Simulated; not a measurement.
Reaction (redistribution): `[SiH3][O][GeH]` + `CCB(Cl)Cl` → `C[CH2][GeH]` + `[SiH3]OB(Cl)Cl`

Isolated molecules relaxed with PBE0-D4/def2-TZVP; ΔE leaves out vibrations. CCSD(T)/CBS adds triple-zeta CCSD(T) − MP2 to the extrapolated MP2 energy (def2 sets, frozen cores). This one scheme is used for every species. Functionals use def2-TZVPP. HSE06 is defined as in plane-wave codes. For Ge outer-core shells are correlated without core-valence functions, which leaves a few kJ/mol of doubt a bond. Scalar relativity is left out up to krypton. Each species was taken in one conformer, which may not be the lowest.

```csv
level,ΔE (kJ/mol)
r2SCAN0-D4,-12.6
HSE06-D4,-12.0
ωB97X-V,-7.4
HF/def2-SVP,-25.1
```

(1) What does CCSD(T)/CBS give? (An estimate is asked.)

Largest T1 diagnostic among the species: 0.014.

Results:

(1) Computed: -12.6 kJ/mol. The listed levels differ from it by 0.0, 0.6, 5.2, -12.5 kJ/mol.

Leaving LDA and LC-ωPBE aside and taking each functional with its dispersion term where it has one, the values, not all of them listed here, spread over 9.6 kJ/mol, from BHLYP-D4 to B97M-V. LDA lies −4.4 kJ/mol from PBE without D4. From BLYP to BHLYP (50 % exact exchange), in def2-TZVPP and without D4, ΔE moves by −7.7 kJ/mol.

CCSD(T)/CBS has its own doubt, a few kJ/mol and more with outer-core shells, so smaller differences from it don't rank the levels.

Wall-clock times of runs on species here (7 to 10 atoms): LC-wPBE/def2-TZVPP single point (3 runs), 0.8 to 2.5 s each on 4 threads; PBE0-D4/def2-TZVP vibrational analysis (4 runs), 28 s to 2.4 min each on 2 to 4 threads. They ran on various AMD EPYC and Arm Neoverse processors (where recorded). Some hosts were shared, and the program was a development build.
